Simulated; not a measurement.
MoO2(CH3)2 (C2H6MoO2). Charge 0, multiplicity 1. Geometry r2SCAN-D4/def2-SVP; atoms count from 1.

| atom | x (Å) | y (Å) | z (Å) |
| --- | --- | --- | --- |
| Mo1 | -0.513 | 0.601 | -0.042 |
| O2 | -1.282 | 1.311 | 1.281 |
| O3 | -0.998 | 1.362 | -1.467 |
| C4 | -1.073 | -1.417 | -0.136 |
| H5 | -2.165 | -1.549 | -0.194 |
| H6 | -0.706 | -1.922 | 0.776 |
| H7 | -0.613 | -1.875 | -1.030 |
| C8 | 1.558 | 0.848 | 0.176 |
| H9 | 2.059 | 0.331 | -0.663 |
| H10 | 1.873 | 0.401 | 1.135 |
| H11 | 1.860 | 1.908 | 0.164 |

In the def2 sets Mo takes a core potential; there is no spin–orbit coupling.

Q: Estimate the Mulliken populations from the PBE0/def2-TZVP orbitals of the program.

A: 
| atom | charge (e) | d electrons |
| --- | --- | --- |
| Mo1 | 1.45 | 3.76 |
| O2 | -0.55 | – |
| O3 | -0.55 | – |
| C4 | -0.66 | – |
| H5 | 0.17 | – |
| H6 | 0.16 | – |
| H7 | 0.16 | – |
| C8 | -0.66 | – |
| H9 | 0.16 | – |
| H10 | 0.16 | – |
| H11 | 0.17 | – |
Mulliken values and Mayer orders depend strongly on the basis.

Q: And the Mayer bond orders between bonded heavy atoms (over 0.3)?

A: Mo1–O2 1.95 (1.69 Å); Mo1–O3 1.95 (1.69 Å); Mo1–C4 0.95 (2.10 Å); Mo1–C8 0.95 (2.10 Å).
